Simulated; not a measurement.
All-electron atom: Ni in [Ar] 3d8 4s2.

All-electron calculation, non-relativistic Kohn-Sham, MS2 meta-GGA, spin-unpolarised, spherical densities, point nucleus; meta-GGA in the generalised Kohn-Sham scheme. Program: a radial shooting solver on a logarithmic mesh with Libxc functionals.

Energy parts (eV):
part                      energy
total                 -41035.607
kinetic                41004.368
electron-nucleus      -97931.520
Hartree                17598.266
exchange-correlation   -1706.721

Orbitals (lengths in bohr, moments of r in powers of bohr; <r^-3> diverges for s and p1/2; r(max) is where P^2 peaks):
| orbital | occ. | eigenvalue (eV) | <r^-3> | r(max) | <1/r> | <r^2> |
|---|---|---|---|---|---|---|
| 1s | 2 | -8138.803 | - | 0.03614 | 27.53 | 0.004024 |
| 2s | 2 | -970.5944 | - | 0.2070 | 5.969 | 0.07221 |
| 2p | 6 | -843.8511 | 596.5 | 0.1664 | 5.906 | 0.05750 |
| 3s | 2 | -111.2621 | - | 0.6474 | 1.885 | 0.6435 |
| 3p | 6 | -72.2306 | 74.50 | 0.6519 | 1.754 | 0.7202 |
| 3d | 8 | -9.1573 | 6.943 | 0.6315 | 1.363 | 1.371 |
| 4s | 2 | -5.5633 | - | 2.274 | 0.4530 | 9.467 |

The highest occupied level is 4s at -5.563 eV. The density falls to 0.001 e/bohr^3 at r = 4.34 bohr. The electron density at the nucleus is 1.496e+04 e/bohr^3.

Timing: the run behind this took 0.1 s (wall time) on one thread of Arm Neoverse N1. The host was shared, so the time is rough.
